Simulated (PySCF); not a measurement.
Species: C3H11AlClN.
Geometry (PBE0-D3(BJ)/def2-SVP, Å), atoms numbered from 1 in this order:
```xyz
17
C3H11AlClN angstrom
C     -1.050    0.242   -0.400
N      0.100   -0.605   -0.065
C     -0.060   -1.948   -0.643
C      0.273   -0.693    1.392
Al     1.764    0.284   -0.887
Cl     3.272   -1.126   -0.241
H     -1.982   -0.181    0.011
H     -0.895    1.249    0.014
H     -1.139    0.322   -1.492
H     -0.947   -2.449   -0.218
H      0.840   -2.539   -0.431
H     -0.174   -1.864   -1.732
H      1.173   -1.282    1.611
H      0.408    0.316    1.804
H     -0.608   -1.166    1.860
H      1.418    0.209   -2.445
H      1.783    1.677   -0.107
```

Method: TDDFT B3LYP/def2-SVPD, vertical, gas phase, core orbitals frozen in the response (PySCF 2.14.0, density-fitted response routines).

Kohn–Sham orbitals with the atoms that hold most of them (Löwdin shares over 4%, at most four atoms; ? is withheld):

```tsv
orbital	ε (eV)	atoms
LUMO+2	0.68	Al5 34%, Cl6 7%, H17 7%, H9 7%
LUMO+1	0.39	Al5 36%, Cl6 20%, H16 7%, H17 7%
LUMO	-0.12	?
HOMO	-7.32	Cl6 29%, Al5 26%, H16 20%, H17 20%
HOMO-1	-8.02	?
HOMO-2	-8.43	Cl6 64%, Al5 16%, H16 8%, H17 8%
HOMO-3	-8.56	Cl6 34%, Al5 23%, H17 12%, H16 12%
```

**Question.** Which atoms hold the LUMO, and with what shares?

**Answer.** Al5 (bonded to Cl, N and 2 H) 14%; C1 (bonded to N and 3 H) 13%; C3 (bonded to N and 3 H) 9%; H7 (bonded to C) 9%. By element: carbon 22% or more, aluminium 14%, hydrogen 9% or more.

**Question.** Give the leading atoms of the HOMO-1.

**Answer.** Cl6 (bonded to Al) 69%; Al5 (bonded to Cl, N and 2 H) 9%; N2 (bonded to Al and 3 C) 7%.

**Question.** How does S1 compare with the orbital gap of 7.20 eV?

**Answer.** S1 is at 6.47 eV (f = 0.015), 0.73 eV below the gap, made of HOMO→LUMO (92%). Without the coupling terms of the response equations the lowest excitation would equal the gap.

**Question.** Give energy, strength and leading configuration of S1, S2, S4, S5 and S7, and follow the Löwdin shares of the leading atoms from the occupied to the empty orbital.

**Answer.** 
- S1 (6.47 eV, f 0.015), HOMO→LUMO (92%): Cl6 29% → at most 9%, Al5 26% → 14%, C1 at most 5% → 13%
- S2 (6.78 eV, f 0.0008), HOMO→LUMO+1 (92%): Cl6 29% → 20%, Al5 26% → 36%
- S4 (7.25 eV, f 0.0088), HOMO-1→LUMO (97%): Cl6 69% → at most 9%, Al5 9% → 14%, C1 at most 4% → 13%
- S5 (7.48 eV, f 0.025), HOMO-1→LUMO+1 (94%): Cl6 69% → 20%, Al5 9% → 36%
- S7 (7.63 eV, f 0.0000), HOMO-2→LUMO (75%): Cl6 64% → at most 9%, Al5 16% → 14%, C1 at most 6% → 13%

Löwdin shares depend on the basis, the more so with diffuse functions.

The TDDFT B3LYP/def2-SVPD run behind this (17 atoms in its input) needed 2.9 min on one thread (processor not recorded).
